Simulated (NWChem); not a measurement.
System: CH$_{8}$BP; SMILES of its parts BC.P

```xyz
11

B      0.7481    -0.6553     0.0000
H      1.4357    -0.5616    -1.0127
H      1.4357    -0.5616     1.0127
C     -0.3679    -1.8199     0.0000
H      0.1518    -2.7929     0.0000
H     -1.0187    -1.8163    -0.8908
H     -1.0187    -1.8163     0.8908
P     -0.0946     1.1060     0.0000
H     -0.9415     1.4688     1.0795
H     -0.9415     1.4688    -1.0795
H      0.7826     2.2173     0.0000
```
Atoms are numbered in this order, from 1.

All runs: NWChem. Pople sets run with spherical d functions. Geometry: optimised at PBE0/def2-SVP. Ions are spin-unrestricted doublets at the neutral geometry; other ion states weren't tried.

Among these, which level gives the highest value of “ΔSCF minus −ε(HOMO) (eV)”?
A. Hartree-Fock/6-31G*
B. Hartree-Fock/6-311++G**
C. Hartree-Fock/STO-3G
D. Hartree-Fock/3-21G

C, Hartree-Fock/STO-3G. Values: Hartree-Fock/6-311++G** -1.39; Hartree-Fock/6-31G* -1.28; Hartree-Fock/3-21G -1.17; Hartree-Fock/STO-3G -0.90
